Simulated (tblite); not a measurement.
Parent: `[CH2:1]=[CH:2][S:3][SiH2:4][S:5][CH3:6]` with C1–C2–S3–Si4 -173°, C2–S3–Si4–S5 178°, S3–Si4–S5–C6 -179°, C3H8S2Si.

Structures optimised with GFN2-xTB, isolated species. One conformer each, not checked by frequencies here.

```tsv
coordinate of the parent	value
C1=C2	1.321 Å
C2–S3	1.762 Å
S3–Si4	2.135 Å
Si4–S5	2.125 Å
S5–C6	1.818 Å
C1–C2–S3	122.5°
C2–S3–Si4	99.0°
S3–Si4–S5	107.1°
Si4–S5–C6	98.1°
```

Q: How does the shared frame change in `[CH2:1]=[CH:2][S:3][SiH2:4][S:5][CH2:6][C:7]#[C:8][CH3:9]` with C1–C2–S3–Si4 159°, C2–S3–Si4–S5 38°, S3–Si4–S5–C6 -173°, Si4–S5–C6–C7 -59°, C6H10S2Si? Atoms pair as C1 = C1, C2 = C2, S3 = S3, Si4 = Si4, S5 = S5, C6 = C6 (parent first).

A: 
```
   parent   relative  value in the relative  change
    C1=C2      C1=C2                1.320 Å  -0.001
    C2–S3      C2–S3                1.767 Å  +0.005
   S3–Si4     S3–Si4                2.144 Å  +0.009
   Si4–S5     Si4–S5                2.137 Å  +0.012
    S5–C6      S5–C6                1.844 Å  +0.026
 C1–C2–S3   C1–C2–S3                 122.4°    -0.1
C2–S3–Si4  C2–S3–Si4                 103.1°    +4.1
S3–Si4–S5  S3–Si4–S5                 110.0°    +2.9
Si4–S5–C6  Si4–S5–C6                  99.1°    +1.0
```

Of the parent's bonds, S5–C6 changes most (+0.026 Å). Bonds of the relative outside the shared frame: C6–C7 1.437, C7≡C8 1.200, C8–C9 1.445 Å.

Q: How does the shared frame change in `[CH:1]#[C:2][CH2:3][S:4][SiH2:5][S:6][CH:7]=[CH2:8]` with C2–C3–S4–Si5 -58°, C3–S4–Si5–S6 -43°, S4–Si5–S6–C7 -179°, Si5–S6–C7–C8 3°, C5H8S2Si? Atoms pair as C1 = C8, C2 = C7, S3 = S6, Si4 = Si5, S5 = S4, C6 = C3 (parent first).

A: 
```
   parent   relative  value in the relative  change
    C1=C2      C8=C7                1.320 Å  -0.001
    C2–S3      C7–S6                1.751 Å  -0.011
   S3–Si4     S6–Si5                2.153 Å  +0.018
   Si4–S5     Si5–S4                2.133 Å  +0.008
    S5–C6      S4–C3                1.848 Å  +0.030
 C1–C2–S3   C8–C7–S6                 128.1°    +5.6
C2–S3–Si4  C7–S6–Si5                 104.6°    +5.6
S3–Si4–S5  S6–Si5–S4                 107.4°    +0.3
Si4–S5–C6  Si5–S4–C3                 101.4°    +3.3
```

Of the parent's bonds, S5–C6 changes most (+0.030 Å). Bonds of the relative outside the shared frame: C1≡C2 1.198, C2–C3 1.436 Å.

Q: How does the shared frame change in `[CH2:1]=[CH:2][S:3][SiH2:4][S:5][CH2:6][C:7]([F:8])([F:9])[F:10]` with C1–C2–S3–Si4 -175°, C2–S3–Si4–S5 -56°, S3–Si4–S5–C6 -44°, Si4–S5–C6–C7 -83°, C4H7F3S2Si? Atoms pair as C1 = C1, C2 = C2, S3 = S3, Si4 = Si4, S5 = S5, C6 = C6 (parent first).

A: 
```csv
parent,relative,value in the relative,change
C1=C2,C1=C2,1.320 Å,-0.001
C2–S3,C2–S3,1.773 Å,+0.011
S3–Si4,S3–Si4,2.152 Å,+0.017
Si4–S5,Si4–S5,2.167 Å,+0.042
S5–C6,S5–C6,1.820 Å,+0.002
C1–C2–S3,C1–C2–S3,122.4°,-0.1
C2–S3–Si4,C2–S3–Si4,100.9°,+1.9
S3–Si4–S5,S3–Si4–S5,108.3°,+1.2
Si4–S5–C6,Si4–S5–C6,102.0°,+3.9
```

Of the parent's bonds, Si4–S5 changes most (+0.042 Å). Bonds of the relative outside the shared frame: C6–C7 1.514, C7–F8 1.335, C7–F9 1.343, C7–F10 1.344 Å.

Q: How does the shared frame change in `[CH2:1]=[CH:2][S:3][SiH2:4][S:5][CH2:6][C:7]#[N:8]` with C1–C2–S3–Si4 1°, C2–S3–Si4–S5 179°, S3–Si4–S5–C6 163°, Si4–S5–C6–C7 50°, C4H7NS2Si? Atoms pair as C1 = C1, C2 = C2, S3 = S3, Si4 = Si4, S5 = S5, C6 = C6 (parent first).

A: 
```
   parent   relative  value in the relative  change
    C1=C2      C1=C2                1.320 Å  -0.001
    C2–S3      C2–S3                1.754 Å  -0.008
   S3–Si4     S3–Si4                2.136 Å  +0.001
   Si4–S5     Si4–S5                2.143 Å  +0.018
    S5–C6      S5–C6                1.840 Å  +0.022
 C1–C2–S3   C1–C2–S3                 128.3°    +5.8
C2–S3–Si4  C2–S3–Si4                 104.0°    +5.0
S3–Si4–S5  S3–Si4–S5                 103.7°    -3.4
Si4–S5–C6  Si4–S5–C6                  99.7°    +1.6
```

Of the parent's bonds, S5–C6 changes most (+0.022 Å). Bonds of the relative outside the shared frame: C6–C7 1.430, C7≡N8 1.144 Å.

Q: How does the shared frame change in `[CH2:1]=[CH:2][S:3][SiH2:4][S:5][CH2:6][CH3:7]` with C1–C2–S3–Si4 -1°, C2–S3–Si4–S5 177°, S3–Si4–S5–C6 34°, Si4–S5–C6–C7 69°, C4H10S2Si? Atoms pair as C1 = C1, C2 = C2, S3 = S3, Si4 = Si4, S5 = S5, C6 = C6 (parent first).

A: 
```json
{"parent": "C1=C2", "relative": "C1=C2", "value in the relative": "1.320 Å", "change": "-0.001"}
{"parent": "C2–S3", "relative": "C2–S3", "value in the relative": "1.751 Å", "change": "-0.011"}
{"parent": "S3–Si4", "relative": "S3–Si4", "value in the relative": "2.156 Å", "change": "+0.021"}
{"parent": "Si4–S5", "relative": "Si4–S5", "value in the relative": "2.132 Å", "change": "+0.007"}
{"parent": "S5–C6", "relative": "S5–C6", "value in the relative": "1.833 Å", "change": "+0.015"}
{"parent": "C1–C2–S3", "relative": "C1–C2–S3", "value in the relative": "128.2°", "change": "+5.7"}
{"parent": "C2–S3–Si4", "relative": "C2–S3–Si4", "value in the relative": "104.7°", "change": "+5.7"}
{"parent": "S3–Si4–S5", "relative": "S3–Si4–S5", "value in the relative": "108.2°", "change": "+1.1"}
{"parent": "Si4–S5–C6", "relative": "Si4–S5–C6", "value in the relative": "103.4°", "change": "+5.3"}
```

Of the parent's bonds, S3–Si4 changes most (+0.021 Å). Bonds of the relative outside the shared frame: C6–C7 1.514 Å.

These are computed values.

Run times: 6 timed runs behind this (GFN2-xTB geometry optimisation; inputs of 14 to 19 atoms) took 0.89 to 4.4 s of wall time each (median 1.5 s), on one thread of various Arm Neoverse and Intel Xeon processors. The hosts were shared with other jobs.
